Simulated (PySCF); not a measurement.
**Structure from NMR data**

The spectra below were simulated for a compound C7H10OSi.

¹H NMR (400 MHz, computed): δ 7.88 (m, 1H), 7.05 (d, 1H), 4.61 (m, 1H), 2.75 (s, 1H), 0.25 (d, 6H).

¹³C{¹H} NMR (computed): δ 176.9 (C), 158.1 (CH), 149.8 (CH), 88.4 (C), 87.3 (CH), -2.6 (CH3, 2C).

- PBE0/pcSseg-1 with gauge-including orbitals
- structure optimised with GFN2-xTB
- code: PySCF 2.14.0 with density-fitted response routines
- no solvent model, rapidly exchanging positions averaged, a single conformation, non-relativistic

δ = σ(ref) − σ, references computed at the same level: TMS for ¹H (σref 31.72), ¹³C (σref 186.93).

Task: Which candidate is it?
A. [SiH3]c1cc(C2CC2)co1
B. C#CC(=O)/C=C/[SiH](C)C
C. C=CCC1=CC(=O)[SiH2]C1

Result: B. 

1. The formula gives 4 degrees of unsaturation (no ring in the answer).
2. 6 carbon signals for 7 carbons: some carbons are equivalent by symmetry or fast rotation.
3. Carbon types of the structure: 2 × C, 3 × CH, 2 × CH3, leaving 1 H on heteroatoms.
4. δC 176.9: carbonyl carbon of an ynone.
5. δC 158.1: β carbon of a C=C–C=O unit; conjugation with the carbonyl draws π density from the β position.
6. δC 149.8: α carbon of a C=C–C=O unit; the olefinic region.
7. δC 88.4: alkyne carbon; sp carbons lie upfield of alkene carbons because the cylindrical π system leaves one tensor component strongly shielded.
8. δC 87.3: terminal alkyne carbon; the triple bond shields along its axis, which puts it between sp3 and sp2 carbons.

The others: [SiH3]c1cc(C2CC2)co1 would give 6 signals for carbon-bound and other non-exchanging H, not 5; C=CCC1=CC(=O)[SiH2]C1 would give 7 carbon signals, not 6.

Shifts are as computed. Against solution values, carbons near 30 ppm lie about +3 ppm off and those near 130 ppm about +5 ppm. Of 1211 compounds with measured shifts, 218 miss one by over three times the rms of a fit or turn the order of signals round; such compounds aren't used in these exercises. No couplings were computed; multiplicities are counted from neighbouring protons, with m where these are inequivalent, close in shift, in a saturated or five-membered ring or joined by F or P, and br s for small geminal =CH2 splittings.

Timing: 3 timed runs behind this (PBE0/pcSseg-1 NMR shielding; inputs of 19 atoms) took 35 s to 2.4 min of wall time each, on one thread of various Arm Neoverse and Intel Xeon processors. The hosts were shared, so the times are rough.
